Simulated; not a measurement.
Problem. Successive ionisation energies (eV) of one element, from differences of total energies of ions in their ground configurations, starting at charge 22: 492.14, 666.45, 700.17, 734.27, 768.75, 803.61, 838.82, 874.38, 910.28, 946.50, 983.05, 1208.7, 1248.7, 1289.1, 1329.6, 1370.4, 1411.4, 1636.2, 1681.2, 2001.9, 2078.7, 2156.6. All-electron calculation, Dirac Kohn-Sham, PBE, spin-unpolarised, spherical densities, point nucleus; open shells are shared between the two j in proportion to 2j + 1. Program: a radial shooting solver on a logarithmic mesh with Libxc functionals. Which element is it?

Solution. Mendelevium (Z = 101). The first species listed is Md22+ in [Xe] 4f14 5d10 6s1, the last Md43+ in [Kr] 4d10 4f12.

Time and hardware: 23 timed runs behind this needed 0.12 to 0.2 s of wall time each (median 0.16 s), on one thread (processor not recorded).
